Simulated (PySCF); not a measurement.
Geometries of 2 isomers of C3H7ClSi, from PySCF, PBE0-D3(BJ)/def2-SVP geometry optimisation, gas phase. One conformer each, no zero-point energy, no frequencies.

Task: Which is lower in electronic energy at this level?
A.
```xyz
12
angstrom
C      0.787    0.310    2.208
C      2.029    0.673    2.546
Si     3.374    1.030    1.303
C      4.903   -0.022    1.694
Cl     5.486    0.384    3.342
H      0.482    0.203    1.161
H      0.015    0.103    2.958
H      2.281    0.761    3.611
H      2.884    0.690   -0.071
H      3.795    2.463    1.339
H      5.727    0.164    0.990
H      4.672   -1.097    1.677
```
B.
```xyz
12
angstrom
C      1.709   -0.755   -0.323
Si     0.226   -0.066    0.558
Cl     0.491   -0.048    2.611
C     -0.877    1.218   -0.166
C     -1.497   -0.214   -0.072
H      2.595   -0.125   -0.152
H      1.936   -1.774    0.022
H      1.504   -0.786   -1.405
H     -1.327    1.977    0.483
H     -0.685    1.600   -1.175
H     -1.696   -0.722   -1.023
H     -2.325   -0.331    0.636
```

Result: B. That is `C[Si]1(Cl)CC1`, 36.6 kcal/mol below the other.

```csv
SMILES,atoms numbered as above,E (Eh),relative (kcal/mol),relative (kJ/mol),dipole (D)
C[Si]1(Cl)CC1,[CH3:1][Si:2]1([Cl:3])[CH2:4][CH2:5]1,-867.52210,0.0,0.0,1.83
C=C[SiH2]CCl,[CH2:1]=[CH:2][SiH2:3][CH2:4][Cl:5],-867.46372,36.6,153.3,1.58
```

As drawn, the lower has a three-membered ring, which the higher lacks; the higher has a C=C bond outside aromatic rings, which the lower lacks.

Timing: of two timed runs behind this (PBE0-D3(BJ)/def2-SVP geometry optimisation; inputs of 12 atoms), the shorter took 22 s of wall time and the longer 49 s, on one thread of Arm Neoverse V1 or Arm Neoverse V2. The hosts were shared with other jobs, which can slow a run.
